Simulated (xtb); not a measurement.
xtb input (GFN2-xTB):

```bash
xtb mol.xyz --gfn 2 --sp --chrg 0 --uhf 0
```
mol.xyz:
```
2

Ga    -0.00000000    -0.00000000    -1.65171333
I      0.00000000     0.00000000     0.96609648
```

Output:

```
           -------------------------------------------------
          |                Calculation Setup                |
           -------------------------------------------------

           -------------------------------------------------
          |                 G F N 2 - x T B                 |
           -------------------------------------------------

        Reference                      10.1021/acs.jctc.8b01176
      * Hamiltonian:
        H0-scaling (s, p, d)           1.850000    2.230000    2.230000
        zeta-weighting                 0.500000
      * Dispersion:
        s8                             2.700000
        a1                             0.520000
        a2                             5.000000
        s9                             5.000000
      * Repulsion:
        kExp                           1.500000    1.000000
        rExp                           1.000000
      * Coulomb:
        alpha                          2.000000
        third order                    shell-resolved
        anisotropic                    true
        a3                             3.000000
        a5                             4.000000
        cn-shift                       1.200000
        cn-exp                         4.000000
        max-rad                        5.000000

          ...................................................
          :                      SETUP                      :
          :.................................................:
          :  # basis functions                  20          :
          :  # atomic orbitals                  18          :
          :  # shells                            6          :
          :  # electrons                        10          :
          :  max. iterations                   250          :
          :  Hamiltonian                  GFN2-xTB          :
          :  restarted?                      false          :
          :  GBSA solvation                  false          :
          :  PC potential                    false          :
          :  electronic temp.          300.0000000     K    :
          :  accuracy                    1.0000000          :
          :  -> integral cutoff          0.2500000E+02      :
          :  -> integral neglect         0.1000000E-07      :
          :  -> SCF convergence          0.1000000E-05 Eh   :
          :  -> wf. convergence          0.1000000E-03 e    :
          :  Broyden damping             0.4000000          :
          :  net charge                          0          :
          :  unpaired electrons                  0          :
          ...................................................

 iter      E             dE          RMSdq      gap      omega  full diag
   1     -5.0935406 -0.509354E+01  0.325E+01    5.01       0.0  T
   2     -5.0950988 -0.155823E-02  0.177E+01    5.14       1.0  T
   3     -5.0964999 -0.140111E-02  0.553E+00    4.90       1.0  T
   4     -5.0968941 -0.394206E-03  0.161E+00    4.94       1.0  T
   5     -5.0970081 -0.113996E-03  0.188E+00    5.09       1.0  T
   6     -5.0968603  0.147865E-03  0.251E+00    4.91       1.0  T
   7     -5.0971092 -0.248917E-03  0.455E-01    5.01       1.0  T
   8     -5.0971155 -0.635902E-05  0.136E-02    5.03       5.2  T
   9     -5.0971156 -0.507084E-08  0.193E-03    5.03      36.6  T
  10     -5.0971156 -0.121338E-09  0.626E-04    5.03     112.9  T
  11     -5.0971156 -0.935696E-11  0.976E-06    5.03    7248.0  T

   *** convergence criteria satisfied after 11 iterations ***

         #    Occupation            Energy/Eh            Energy/eV
      -------------------------------------------------------------
         1        2.0000           -0.7053970             -19.1948
         2        2.0000           -0.5002307             -13.6120
         3        2.0000           -0.3974077             -10.8140
         4        2.0000           -0.3974077             -10.8140
         5        2.0000           -0.3847372             -10.4692 (HOMO)
         6                         -0.1998122              -5.4372 (LUMO)
         7                         -0.1998122              -5.4372
         8                         -0.1248138              -3.3964
         9                         -0.0477211              -1.2986
        10                         -0.0477211              -1.2986
       ...                                ...                  ...
        18                          1.2658027              34.4442
      -------------------------------------------------------------
                  HL-Gap            0.1849250 Eh            5.0321 eV
             Fermi-level           -0.2922747 Eh           -7.9532 eV

 SCC (total)                   0 d,  0 h,  0 min,  0.002 sec
 SCC setup                      ...        0 min,  0.000 sec (  3.832%)
 Dispersion                     ...        0 min,  0.000 sec (  1.016%)
 classical contributions        ...        0 min,  0.000 sec (  0.731%)
 integral evaluation            ...        0 min,  0.000 sec ( 19.012%)
 iterations                     ...        0 min,  0.001 sec ( 54.405%)
 molecular gradient             ...        0 min,  0.000 sec ( 17.025%)
 printout                       ...        0 min,  0.000 sec (  3.632%)

         :::::::::::::::::::::::::::::::::::::::::::::::::::::
         ::                     SUMMARY                     ::
         :::::::::::::::::::::::::::::::::::::::::::::::::::::
         :: total energy              -5.094013032336 Eh    ::
         :: gradient norm              0.002695356601 Eh/a0 ::
         :: HOMO-LUMO gap              5.032066475164 eV    ::
         ::.................................................::
         :: SCC energy                -5.097115551738 Eh    ::
         :: -> isotropic ES            0.011331962029 Eh    ::
         :: -> anisotropic ES          0.002590422634 Eh    ::
         :: -> anisotropic XC         -0.010659035431 Eh    ::
         :: -> dispersion             -0.001033675425 Eh    ::
         :: repulsion energy           0.003102519402 Eh    ::
         :: add. restraining           0.000000000000 Eh    ::
         :: total charge              -0.000000000000 e     ::
         :::::::::::::::::::::::::::::::::::::::::::::::::::::

           -------------------------------------------------
          |                Property Printout                |
           -------------------------------------------------

    * Orbital Energies and Occupations

         #    Occupation            Energy/Eh            Energy/eV
      -------------------------------------------------------------
         1        2.0000           -0.7053970             -19.1948
         2        2.0000           -0.5002307             -13.6120
         3        2.0000           -0.3974077             -10.8140
         4        2.0000           -0.3974077             -10.8140
         5        2.0000           -0.3847372             -10.4692 (HOMO)
         6                         -0.1998122              -5.4372 (LUMO)
         7                         -0.1998122              -5.4372
         8                         -0.1248138              -3.3964
         9                         -0.0477211              -1.2986
        10                         -0.0477211              -1.2986
        11                          0.0215055               0.5852
        12                          0.0215055               0.5852
        13                          0.0672301               1.8294
        14                          0.0672301               1.8294
        15                          0.1039320               2.8281
        16                          0.1826327               4.9697
       ...                                ...                  ...
Note: The following floating-point exceptions are signalling: IEEE_DENORMAL
normal termination of xtb
        18                          1.2658027              34.4442
      -------------------------------------------------------------
                  HL-Gap            0.1849250 Eh            5.0321 eV
             Fermi-level           -0.2922747 Eh           -7.9532 eV

     #   Z          covCN         q      C6AA      α(0)
     1  31 Ga       0.845     0.273   321.662    45.875
     2  53 I        0.845    -0.273   392.334    34.194

 Mol. C6AA /au·bohr⁶  :       1377.647242
 Mol. C8AA /au·bohr⁸  :     139633.085486
 Mol. α(0) /au        :         80.068636

Wiberg/Mayer (AO) data.
largest (>0.10) Wiberg bond orders for each atom

 ---------------------------------------------------------------------------
     #   Z sym  total        # sym  WBO       # sym  WBO       # sym  WBO
 ---------------------------------------------------------------------------
     1  31 Ga   1.271 --     2 I    1.271
     2  53 I    1.271 --     1 Ga   1.271
 ---------------------------------------------------------------------------

Topologies differ in total number of bonds
Writing topology from bond orders to xtbtopo.mol

molecular dipole:
                 x           y           z       tot (Debye)
 q only:        0.000       0.000      -1.351
   full:       -0.000       0.000      -3.151       8.008
molecular quadrupole (traceless):
                xx          xy          yy          xz          yz          zz
 q only:       -0.875       0.000      -0.875       0.000       0.000       1.751
  q+dip:        0.057       0.000       0.057      -0.000       0.000      -0.114
   full:        1.791       0.000       1.791      -0.000       0.000      -3.581

           -------------------------------------------------
          | TOTAL ENERGY               -5.094013032336 Eh   |
          | GRADIENT NORM               0.002695356601 Eh/α |
          | HOMO-LUMO GAP               5.032066475164 eV   |
           -------------------------------------------------

------------------------------------------------------------------------
------------------------------------------------------------------------
 total:
 SCF:
```
